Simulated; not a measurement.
`OC(F)[SiH2][SiH3]` → `O[SiH](F)C[SiH3]`  (isomerisation)

Isolated molecules relaxed with PBE0-D4/def2-TZVP; ΔE leaves out vibrations. CCSD(T)/CBS adds triple-zeta CCSD(T) − MP2 to the extrapolated MP2 energy (def2 sets, frozen cores). Functionals use def2-TZVPP. B3LYP here is the variant with VWN-RPA as its local correlation; programs differ in this. Each species was taken in one conformer, which may not be the lowest.

```tsv
level	ΔE (kJ/mol)
PBE0-D4	-395.6
ωB97X-V	-404.4
ωB97M-V	-419.9
B3LYP	-404.8
HF/def2-TZVPP	-432.3
CCSD(T)/def2-TZVPP	-420.8
HF/def2-QZVPP	-436.4
MP2/CBS(def2)	-453.6
```

Task: What does CCSD(T)/CBS give? (An estimate is asked.)

Result: the program gave: -428.0 kJ/mol. The listed levels differ from it by 32.4, 23.6, 8.1, 23.2, -4.3, 7.2, -8.4, -25.6 kJ/mol.

Largest T1 diagnostic among the species: 0.013.

From PBE to PBE0 (25 % exact exchange), in def2-TZVPP and without D4, ΔE moves by −18.9 kJ/mol.

CCSD(T)/CBS has its own doubt, a few kJ/mol and more with outer-core shells, so smaller differences from it don't rank the levels.

Wall times of runs on species here (12 atoms): PBE0-D4/def2-TZVPP single point (2 runs), 3.5 to 5.5 s each; CCSD(T)/def2-TZVPP single point (2 runs), 3.7 to 4.8 min each. They ran on 4 threads of Arm Neoverse V1. The hosts were shared with other jobs. The program was a development build.
